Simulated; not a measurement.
Og, 118 electrons, occupied as [Rn] 5f14 6d9.75 7s2 7p6 7d0.25 (fractional occupations, a model configuration).

Calculated with a radial shooting solver on a logarithmic mesh with Libxc functionals: Dirac Kohn-Sham, OLYP, spin-unpolarised, spherical densities, finite nucleus; open shells are shared between the two j in proportion to 2j + 1; Fermi nuclear charge, rms radius 6.14 fm (estimated from 0.836 A^(1/3) + 0.57 fm).

Energy parts (eV):
part                       energy
total                 -1492724.23
kinetic                2281069.40
electron-nucleus      -4271743.58
Hartree                 519727.43
exchange-correlation    -21777.48

Orbitals (lengths in bohr, moments of r in powers of bohr):
orbital,occ.,eigenvalue (eV),<r^4>,<r>,small-component weight
1s1/2,2,-221531.2,4.398e-08,0.008828,2.36e-01
2s1/2,2,-46285.21,5.037e-06,0.03613,5.92e-02
2p1/2,2,-45401.19,2.487e-06,0.02738,6.05e-02
2p3/2,4,-30632.17,9.219e-06,0.04195,4.34e-02
3s1/2,2,-12575.14,0.0001849,0.09677,2.09e-02
3p1/2,2,-12082.44,0.0001448,0.08866,2.11e-02
3p3/2,4,-8476.652,0.0003704,0.1146,1.60e-02
3d3/2,4,-7645.387,0.0002198,0.09737,1.60e-02
3d5/2,6,-7075.170,0.0002750,0.1042,1.50e-02
4s1/2,2,-3704.372,0.003451,0.2078,8.26e-03
4p1/2,2,-3448.889,0.003243,0.2024,8.24e-03
4p3/2,4,-2402.424,0.007196,0.2491,6.28e-03
4d3/2,4,-1992.701,0.006668,0.2399,6.05e-03
4d5/2,6,-1834.648,0.007985,0.2517,5.67e-03
4f5/2,6,-1299.068,0.006242,0.2304,5.31e-03
4f7/2,8,-1251.719,0.006784,0.2359,5.15e-03
5s1/2,2,-1025.948,0.04794,0.4074,3.24e-03
5p1/2,2,-906.1448,0.05074,0.4109,3.15e-03
5p3/2,4,-594.0605,0.1098,0.4996,2.34e-03
5d3/2,4,-416.4382,0.1374,0.5216,2.09e-03
5d5/2,6,-374.1812,0.1650,0.5463,1.94e-03
6s1/2,2,-221.5246,0.7178,0.8050,1.06e-03
6p1/2,2,-174.2909,0.8851,0.8437,9.69e-04
5f5/2,6,-160.7481,0.2828,0.6051,1.51e-03
5f7/2,8,-150.9069,0.3102,0.6192,1.46e-03
6p3/2,4,-99.4255,2.164,1.053,6.45e-04
6d3/2,3.9,-41.7610,4.811,1.255,4.52e-04
6d5/2,5.85,-34.6879,6.239,1.334,4.01e-04
7s1/2,2,-28.9632,18.60,1.791,2.31e-04
7p1/2,2,-16.3615,34.48,2.054,1.73e-04
7p3/2,4,-6.6168,149.6,2.879,8.41e-05
7d3/2,0.1,-0.2205,203900,14.79,2.40e-06
7d5/2,0.15,-0.2046,290600,16.57,1.70e-06

The highest occupied level is 7d5/2 at -0.205 eV. Summed over all electrons, <r^2> = 177.5 bohr^2, which gives a Langevin (diamagnetic) susceptibility term of -141 x 10^-6 cm^3/mol. The density falls to 0.001 e/bohr^3 at r = 4.76 bohr.

Run time: the run behind this needed 0.29 s (wall time) on one thread (processor not recorded).
